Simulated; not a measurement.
`F[SiH2][CH2][AlH2]` + `C[NH][AlH2]` → `C[N]([AlH2])[AlH2]` + `C[SiH2]F` at 600 K and 1 bar (ligand exchange at the Al–C bond).

Calculated with an electronic-structure code (gas phase, PBE0-D4/def2-TZVP geometries, no zero-point term in ΔE). CCSD(T)/CBS adds triple-zeta CCSD(T) − MP2 to the extrapolated MP2 energy (def2 sets, frozen cores). Each species was taken in one conformer, which may not be the lowest.

```tsv
species	CCSD(T)/CBS energy (Eh)	H − E (kJ/mol)	S (J/(mol·K))
`F[SiH2][CH2][AlH2]`	-672.60811	218.6	443.2
`C[NH][AlH2]`	-338.38977	225.3	362.9
`C[N]([AlH2])[AlH2]`	-581.02164	252.1	452.9
`C[SiH2]F`	-430.00374	191.4	351.0
```

H − E and S are ideal-gas, rigid-rotor, harmonic terms from PBE0-D4/def2-TZVP, for one conformer and one mirror image of each species. 1 Eh = 2625.50 kJ/mol, R = 8.31446 J/(mol·K).

**Question.** By hand: ΔE, ΔH, ΔS and ΔG.

**Answer.** ΔE = (-581.02164) + (-430.00374) − (-672.60811) − (-338.38977) = -0.02750 Eh = -72.2 kJ/mol. Δ(H − E) = 252.1 + 191.4 − 218.6 − 225.3 = -0.4, so ΔH = -72.6 kJ/mol. ΔS = 452.9 + 351.0 − 443.2 − 362.9 = -2.2 J/(mol·K). ΔG = -72.6 − 600 × (-2.2)/1000 = -71.3 kJ/mol.

**Question.** By hand: the equilibrium constant, and the temperature at which ΔG would vanish if ΔH and ΔS stayed fixed.

**Answer.** log₁₀ K = −ΔG/(RT ln 10) = 6.2. ΔG = 0 at ΔH/ΔS = 33000 K, far beyond where these terms or the molecules hold.

The number of gas molecules stays the same, so ΔS is small and ΔH decides. A doubt of 5 kJ/mol in ΔE shifts log₁₀ K by 0.4 here. Other conformers and mirror images would add mixing entropy, several J/(mol·K) or more a flexible species. Modes under 60 cm⁻¹, often nearly free rotors, make the harmonic entropy too high. These are equilibria of isolated gas molecules and say nothing of rates. Largest T1 diagnostic: 0.012 (customary marks: 0.02 for closed shells, 0.045 for open ones).

Wall times of runs on species here (8 to 11 atoms): PBE0-D4/def2-TZVP relaxation (4 runs), 10 to 46 s each; PBE0-D4/def2-TZVP vibrational analysis (4 runs), 59 s to 3.5 min each. They ran on 2 threads of AMD EPYC 7R13 or Arm Neoverse V1 (where recorded). Some hosts were shared, and the program was a development build.
